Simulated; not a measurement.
Initial-state core-level shifts of the thorium ion Th2+ when its valence configuration changes from [Rn] 5f1 6d1. Calculated with a radial shooting solver on a logarithmic mesh with Libxc functionals: Dirac Kohn-Sham, BLYP, spin-unpolarised, spherical densities, point nucleus; open shells are shared between the two j in proportion to 2j + 1. Shifts are changes of the shell-averaged eigenvalues in eV (positive: less bound).

valence              3s      3p      4d      5p
5f1 7s1          -1.503  -1.503  -1.493  -1.479
6d1 7p1          -7.676  -7.671  -7.597  -7.397
5f0.5 6d1 7p0.5  -3.695  -3.693  -3.662  -3.579
5f0.5 6d1.5      -2.300  -2.298  -2.274  -2.204
5f0.5 6d1 7s0.5  -3.084  -3.082  -3.052  -2.973
5f2              +3.970  +3.967  +3.939  +3.861
5f1.5 6d0.5      +2.098  +2.097  +2.080  +2.031
6d1 7s1          -6.452  -6.448  -6.375  -6.188
5f1 7p1          -2.719  -2.718  -2.708  -2.684

Time and hardware: 10 timed runs behind this took 0.28 to 0.32 s of wall time each (median 0.31 s), on one thread (processor not recorded).
